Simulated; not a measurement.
`C[N](C)[InH2]` and `BN(C)C` differ in one element.

PBE0-D4/def2-TZVP geometries, multiplicity 1.

Elements past krypton have def2 core potentials.

```
                                      property  `C[N](C)[InH2]`
       HOMO–LUMO gap (ωB97M-V/def2-TZVPP) / eV             8.33
         LUMO energy (ωB97M-V/def2-TZVPP) / eV             0.15
           HOMO–LUMO gap (PBE/def2-TZVPP) / eV             2.96
         HOMO energy (ωB97M-V/def2-TZVPP) / eV            -8.19
size of the dipole moment (PBE/def2-TZVPP) / D             0.42
           HOMO energy (B3LYP/def2-TZVPP) / eV            -5.79
```

(1) What does the change do to each property? (Best estimate.)

## Answers

(1) Computed: 
| property | `BN(C)C` | shift |
| --- | --- | --- |
| HOMO–LUMO gap (ωB97M-V/def2-TZVPP) / eV | 11.64 | 3.31 |
| LUMO energy (ωB97M-V/def2-TZVPP) / eV | 1.90 | 1.75 |
| HOMO–LUMO gap (PBE/def2-TZVPP) / eV | 5.46 | 2.50 |
| HOMO energy (ωB97M-V/def2-TZVPP) / eV | -9.75 | -1.56 |
| size of the dipole moment (PBE/def2-TZVPP) / D | 2.11 | 1.69 |
| HOMO energy (B3LYP/def2-TZVPP) / eV | -7.22 | -1.43 |

With PBE0 the HOMO falls by 1.50 eV and the LUMO rises by 1.38 eV, so the gap widens by about 2.88 eV. PBE moves the HOMO by -1.39 eV and ωB97M-V by -1.56 eV. Dipoles are sizes alone; their direction can turn.

B3LYP here is the variant with VWN-RPA as its local correlation; programs differ in this.

Positive LUMOs are unbound, so they and the gaps depend on the basis.

Wall times of runs on species here (12 atoms): PBE0-D4/def2-TZVPP single point (2 runs), 2.5 to 6 s each; B97M-V/def2-TZVPP single point (2 runs), 8 to 20 s each; wB97M-V/def2-TZVPP single point (2 runs), 10 to 23 s each; PBE0-D4/def2-TZVP relaxation (2 runs), 21 to 36 s each; PBE0-D4/def2-TZVP vibrational analysis (2 runs), 2.3 to 5 min each. They ran on 2 to 4 threads (processor not recorded). The program was a development build.
